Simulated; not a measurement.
**Cost against result**

Saddle point of CH9FSi2, singlet (CH₈Si₂ ([CH3][SiH2][SiH3]) + HF → CH₅FSi ([CH3][SiH2][F]) + SiH₄; bonds formed: Si1–F7, Si2–H6; bonds broken: Si1–Si2, H6–F7), PBE0-D4/def2-TZVP structure:

```
13
angstrom
Si 0.1767 -0.8108 0.1672
Si -0.5551 1.4255 1.2149
H -1.2678 -0.9357 0.5927
H 0.8427 -1.8494 0.9826
C 0.1336 -0.9764 -1.6834
H 1.0001 0.7340 0.5815
F 1.9222 0.1471 0.1109
H -1.6562 1.6654 0.2490
H -1.0736 0.8951 2.4988
H 0.1437 2.7201 1.4704
H -0.5060 -1.8180 -1.9610
H -0.2927 -0.0748 -2.1301
H 1.1324 -1.1219 -2.0934
```

Barriers are electronic and count from the start structure reached by relaxing down the imaginary mode.

Basis: as named in each row; cores frozen in the correlated methods. B3LYP uses VWN-RPA correlation. Extrapolation: Hartree–Fock as exp(−7.88 √X), correlation as X^−2.97.

Times are rough, for one single point on 8 threads of a shared host (Arm Neoverse V1).

The estimate by CCSD(T) at an estimated basis limit (MP2 extrapolated from triple and quadruple zeta, plus CCSD(T) − MP2 in triple zeta) is 1.693 eV.

| method | basis | time (s) | barrier (eV) | method less estimate |
| --- | --- | --- | --- | --- |
| HF | STO-3G | under 1 | 4.161 | 2.468 |
| PBE-D4 | STO-3G | under 1 | 1.426 | -0.267 |
| SPW92 | def2-SVP | under 1 | 0.959 | -0.734 |
| B3LYP-D4 | 6-31G | under 1 | 1.939 | 0.246 |
| PBE-D4 | def2-SVP | under 1 | 1.253 | -0.440 |
| PBE0-D4 | def2-SVP | under 1 | 1.528 | -0.165 |
| SPW92 | def2-TZVPP | under 1 | 1.026 | -0.668 |
| PBE-D4 | def2-TZVPP | 1 | 1.312 | -0.381 |
| BLYP-D4 | def2-TZVPP | 1 | 1.446 | -0.247 |
| B3LYP-D4 | def2-TZVPP | 2 | 1.604 | -0.089 |
| BHLYP-D4 | def2-TZVPP | 2 | 1.835 | 0.142 |
| PBE0-D4 | def2-TZVPP | 2 | 1.531 | -0.162 |
| CAM-B3LYP-D4 | def2-TZVPP | 2 | 1.620 | -0.073 |
| wB97M-V | def2-SVP | 3 | 1.535 | -0.158 |
| CCSD(T) | def2-SVP | 3 | 1.905 | 0.212 |
| r2SCAN-D4 | def2-TZVPP | 3 | 1.397 | -0.296 |
| r2SCAN0-D4 | def2-TZVPP | 3 | 1.569 | -0.124 |
| B2PLYP | def2-TZVPP | 4 | 1.655 | -0.038 |
| RPA on PBE | def2-TZVPP | 4 | 1.682 | -0.011 |
| PBE-QIDH | def2-TZVPP | 4 | 1.660 | -0.033 |
| wB97X-V | def2-TZVPP | 5 | 1.619 | -0.074 |
| B97M-V | def2-TZVPP | 6 | 1.553 | -0.140 |
| wB97M-V | def2-TZVPP | 6 | 1.547 | -0.147 |
| MP2 | def2-QZVPP | 16 | 1.631 | -0.062 |
| CCSD(T) | def2-TZVPP | 100 | 1.733 | 0.040 |

All methods are single points on the PBE0-D4 structures.

T1 diagnostic: at most 0.014.

Labels in which every atom is bracketed show which atoms are joined, not bond orders.
